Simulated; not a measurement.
Reactions of CH₆BFOSi (`FCOB[SiH3]`).

Gas-phase electronic energies from the program, PBE0-D4/def2-TZVP geometries. CCSD(T)/CBS adds triple-zeta CCSD(T) − MP2 to the extrapolated MP2 energy (def2 sets, frozen cores). This one scheme is used for every species. DFT in def2-TZVPP. B3LYP here is the variant with VWN-RPA as its local correlation; programs differ in this. For Ge outer-core shells are correlated without core-valence functions, which leaves a few kJ/mol of doubt a bond. Scalar relativity is left out up to krypton. One conformer a species, not always the lowest.

```tsv
reaction	B3LYP-D4 (kcal/mol)	MP2/CBS(def2) (kcal/mol)	ωB97X-V (kcal/mol)	CCSD(T)/CBS(def2) (kcal/mol)
`FCOB[SiH3]` + `CBS` → `CBS[SiH3]` + `BOCF`	-17.5	-21.2	-17.2	-18.3
`FCOB[SiH3]` + `[SH][Ge][SH]` → `FCOB[SiH2]S` + `[SH][GeH]`	12.7	12.7	11.1	11.8
`FCOB[SiH3]` + `C[SiH](N)S` → `C[SiH](S)N[SiH3]` + `BOCF`	-19.8	-22.2	-19.0	-20.0
`FCOB[SiH3]` + `[F][Al]([F])[F]` → `FBOCF` + `[F][Al]([F])[SiH3]`	-4.9	-1.4	-4.9	-2.7
`FCOB[SiH3]` + `CB(N)O` → `CB(N)O[SiH3]` + `BOCF`	-27.9	-29.8	-26.8	-27.7
`FCOB[SiH3]` + `CNC` → `CN(C)B[SiH3]` + `OCF`	-8.3	-9.9	-7.5	-9.0
`FCOB[SiH3]` + CH₃OH → `COB[SiH3]` + `OCF`	-5.4	-5.1	-4.9	-4.9
`FCOB[SiH3]` + `FBN[SiH3]` → `FBN([SiH3])[SiH3]` + `BOCF`	-16.3	-19.6	-16.0	-17.3
`FCOB[SiH3]` + `C[O][AlH2]` → `C[O][AlH][CH2]F` + `OB[SiH3]`	-8.0	-9.1	-6.8	-8.3
`FCOB[SiH3]` + H₂S → `[SiH3]BOCS` + H–F	-2.7	-7.7	-1.6	-5.2
```

Largest T1 diagnostic: 0.015, for `[SH][GeH]`.

Wall times of runs on species here (2 to 15 atoms): PBE0-D4/def2-TZVPP single point (27 runs), 0.15 to 4.8 s each on 2 to 4 threads, plus one NVIDIA H100 GPU for 2 of the runs; PBE0-D4/def2-TZVP vibrational analysis (19 runs), 1.2 s to 3.4 min each on 2 to 4 threads. They ran on various AMD EPYC, Arm Neoverse and Intel Xeon processors (where recorded). Some hosts and some GPUs were shared, so the times are rough. The program was a development build.
